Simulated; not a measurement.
PBE against CCSD(T) for SnH4. Each level is taken at its own relaxed geometries (where no basis is named, def2-TZVP with def2 ECPs; correlated levels with the program's default frozen cores; DFT functionals carry a dispersion term only where D3 is named).

The structure compared is the lowest at CCSD(T) among those that both levels reach and that pass the checks made (modes over 15 cm⁻¹, clear bonding, no singlet with degenerate open orbitals and, where defined, T1 under 0.022 for singlets or 0.03 for open shells and <S²> within 0.1 of the pure value). Its geometry at CCSD(T):

```xyz
5

Sn     0.0000     0.0000     0.0000
H     -1.1191     1.1601    -0.5304
H      0.2614    -1.1382    -1.2311
H     -0.6083    -0.7847     1.3762
H      1.4659     0.7628     0.3855
```
Charge 0, spin multiplicity 1.

```json
[
 {"quantity": "mean Sn–H bond of the singlet (Å)", "HF/STO-3G": "1.630", "PBE": "1.716", "r2SCAN": "1.702", "r2SCANh": "1.699", "B3LYP (VWN5)": "1.709", "PBE0": "1.704", "CAM-B3LYP": "1.699", "CCSD(T)": "1.697", "PBE − CCSD(T)": "+0.019"},
 {"quantity": "highest mode of the singlet (cm⁻¹)", "HF/STO-3G": "2312", "PBE": "1894", "r2SCAN": "1954", "r2SCANh": "1971", "B3LYP (VWN5)": "1934", "PBE0": "1961", "CAM-B3LYP": "1989", "CCSD(T)": "2002", "PBE − CCSD(T)": "-108"},
 {"quantity": "harmonic zero-point energy of the singlet (kcal/mol)", "HF/STO-3G": "19.66", "PBE": "15.70", "r2SCAN": "16.24", "r2SCANh": "16.40", "B3LYP (VWN5)": "16.14", "PBE0": "16.32", "CAM-B3LYP": "16.56", "CCSD(T)": "16.59", "PBE − CCSD(T)": "-0.88"}
]
```

Singlets are restricted at CCSD(T). Singlets are unrestricted at HF/STO-3G, PBE, r2SCAN, r2SCANh, B3LYP (VWN5), PBE0, CAM-B3LYP. CCSD(T) started from a stationary point reached with r2SCANh/def2-TZVP with def2 ECPs. Only some starts were tried; other isomers or loose complexes may lie lower. Multiplicity 3 is left out (a mode under 15 cm⁻¹ at CCSD(T)). Multiplicity 5 is left out (unconverged or unlike at the two levels, or too high above the lowest end found). Modes are matched by rank, not by symmetry. 

CCSD(T) is a level with limits of its own, so these are differences from it and not errors. Differences are taken before rounding.
Spin–orbit coupling is left out, which matters for heavy atoms.
HF/STO-3G: All electrons are treated without relativity.
CCSD(T): Frozen orbitals beyond the core potentials: 4.
Bonds are judged by distance (1.2 times the sum of covalent radii, 1.32 for bridging hydrogen, 1.5 where pieces are held stiffly; atoms across a flat four-ring of two O, N, S or halogen bridges, and doubly bridged s-block atoms, are not joined).
